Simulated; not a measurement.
The numbers below are computed, except where a source is named.
How relativity changes the ionisation of the americium ion Am+ ([Rn] 5f7 7s1) to Am2+ ([Rn] 5f7). Spin-unpolarised spherical Kohn-Sham, PBE, point nucleus unless stated (finite: rms radius 5.9048 fm), a radial shooting solver on a logarithmic mesh with Libxc functionals. A level marked "c x" has the speed of light scaled by that factor and shares open shells by 2j + 1; other Dirac levels either fill j = l - 1/2 first or share by 2j + 1.

| level | E(Am+) (hartree) | E(Am2+) (hartree) | IE (eV) | HOMO | <r> HOMO (bohr) |
|---|---|---|---|---|---|
| non-rel. | -27699.8663 | -27699.4988 | 10.000 | 7s | 4.335 |
| scalar-rel. | -30390.1891 | -30389.7527 | 11.876 | 5f | 1.344 |
| scalar-rel., finite nucleus | -30365.8557 | -30365.4200 | 11.857 | 5f | 1.344 |
| Dirac, 2j+1 shares | -30520.6822 | -30520.2453 | 11.887 | 5f7/2 | 1.377 |
| Dirac, low j first | -30520.8092 | -30520.3737 | 11.850 | 5f7/2 | 1.390 |
| Dirac, 2j+1 shares, finite nucleus | -30495.8073 | -30495.3711 | 11.868 | 5f7/2 | 1.377 |
| Dirac, c x 1.25 | -29307.8530 | -29307.4495 | 10.981 | 7s1/2 | 3.982 |
| Dirac, c x 1.5 | -28757.7978 | -28757.4076 | 10.619 | 7s1/2 | 4.103 |

NIST Atomic Spectra Database: 11.7 eV (semi-empirical). The relativistic part of the total energy of Am+ is -2796 hartree (Dirac, 2j+1 shares, finite nucleus), 10 % of the non-relativistic value. Spin polarisation and multiplet splitting of open shells are left out at every level.

Beside tabulated values, note that relativity, absent from the non-relativistic runs, is large for the heavy elements, and spin-unpolarised runs miss the spin-polarisation part of the exchange energy of open shells, and scalar-relativistic runs lack spin-orbit coupling.

Run times: 16 timed runs behind this needed 0.14 to 0.3 s of wall time each (median 0.23 s), on one thread (processor not recorded).
